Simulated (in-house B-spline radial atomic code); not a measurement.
The outermost shell (largest non-relativistic mean radius) with and without relativity; Dirac values are averaged over j. Computed with an all-electron radial atomic-structure program (B-spline basis): non-relativistic Hartree-Fock and Dirac-Hartree-Fock, averages of the configuration (point nuclei without relativity, finite nuclei with it).

```csv
ion,configuration,outermost shell,radius non-relativistic (bohr),radius Dirac (bohr),radius change (%),level non-relativistic (eV),level Dirac (eV),spin-orbit splitting (eV)
Se+,[Ar] 3d10 4s2 4p3,4p,2.1406,2.1324,-0.38064,-20.040,-20.044,0.44811
Tc+,[Kr] 4d5 5s1,5s,3.2833,3.1872,-2.925,-13.180,-13.648,-
Sn+,[Kr] 4d10 5s2 5p1,5p,2.9727,2.9437,-0.97456,-13.810,-13.832,0.5219
Ce+,[Xe] 4f1 5d2,5d,2.7888,2.8734,3.0326,-10.688,-10.27,0.13596
Hf+,[Xe] 4f14 5d1 6s2,?,?,?,?,?,?,?
Bi+,[Xe] 4f14 5d10 6s2 6p2,?,?,?,?,?,?,?
Db+,[Rn] 5f14 6d2 7s2,7s,3.6822,3.0106,-18.24,-12.017,-15.317,-
```

Question: Fill in the row of Hf+.

Answer: outermost shell: 6s; radius non-relativistic (bohr): 3.5096; radius Dirac (bohr): 3.263; radius change (%): -7.027; level non-relativistic (eV): -12.526; level Dirac (eV): -13.573.

Question: Fill in the row of Bi+.

Answer: outermost shell: 6p; radius non-relativistic (bohr): 2.9073; radius Dirac (bohr): 2.8111; radius change (%): -3.3081; level non-relativistic (eV): -14.879; level Dirac (eV): -15.128; spin-orbit splitting (eV): 2.3384.

Timing: 14 timed runs behind this took 0.07 to 2.4 s of wall time each (median 0.84 s), on one thread (processor not recorded).
